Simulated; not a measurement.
`C[CH2][Mg][NH2]` + H–F → `C[CH2][Mg][F]` + NH₃ at 500 K and 1 bar (ligand exchange at a Mg–N bond).

Isolated molecules relaxed with PBE0-D4/def2-TZVP; ΔE leaves out vibrations. CBS: MP2 limit from def2 TZ/QZ plus the TZ coupled-cluster correction, frozen cores. This one scheme is used for every species. For Mg outer-core shells are correlated without core-valence functions, which leaves a few kJ/mol of doubt a bond. Each species was taken in one conformer, which may not be the lowest.

```csv
species,CCSD(T)/CBS energy (Eh),H − E (kJ/mol),S (J/(mol·K))
`C[CH2][Mg][NH2]`,-334.92798,277.2,422.9
H–F,-100.39570,39.4,188.7
`C[CH2][Mg][F]`,-378.86278,211.4,374.4
NH₃,-56.50880,108.2,211.8
```

H − E and S are ideal-gas, rigid-rotor, harmonic terms from PBE0-D4/def2-TZVP, for one conformer and one mirror image of each species. 1 Eh = 2625.50 kJ/mol, R = 8.31446 J/(mol·K).

Q: By hand: ΔE, ΔH, ΔS and ΔG.

A: ΔE = (-378.86278) + (-56.50880) − (-334.92798) − (-100.39570) = -0.04790 Eh = -125.8 kJ/mol. Δ(H − E) = 211.4 + 108.2 − 277.2 − 39.4 = 3.0, so ΔH = -122.8 kJ/mol. ΔS = 374.4 + 211.8 − 422.9 − 188.7 = -25.4 J/(mol·K). ΔG = -122.8 − 500 × (-25.4)/1000 = -110.1 kJ/mol.

Q: By hand: the equilibrium constant, and the temperature at which ΔG would vanish if ΔH and ΔS stayed fixed.

A: log₁₀ K = −ΔG/(RT ln 10) = 11.5. ΔG = 0 at ΔH/ΔS = 4835 K, far beyond where these terms or the molecules hold.

ΔH outweighs TΔS. A doubt of 5 kJ/mol in ΔE shifts log₁₀ K by 0.5 here. Other conformers and mirror images would add mixing entropy, several J/(mol·K) or more a flexible species. Modes under 60 cm⁻¹, often nearly free rotors, make the harmonic entropy too high. These are equilibria of isolated gas molecules and say nothing of rates. Largest T1 diagnostic: 0.010 (customary marks: 0.02 for closed shells, 0.045 for open ones).

Wall-clock times of runs on species here (2 to 11 atoms): PBE0-D4/def2-TZVP relaxation (4 runs), 0.76 to 17 s each; PBE0-D4/def2-TZVP vibrational analysis (4 runs), 1.2 s to 1.8 min each. They ran on 2 to 4 threads of AMD EPYC 7R13 or Arm Neoverse V2 (where recorded). Some hosts were shared with other jobs. The program was a development build.
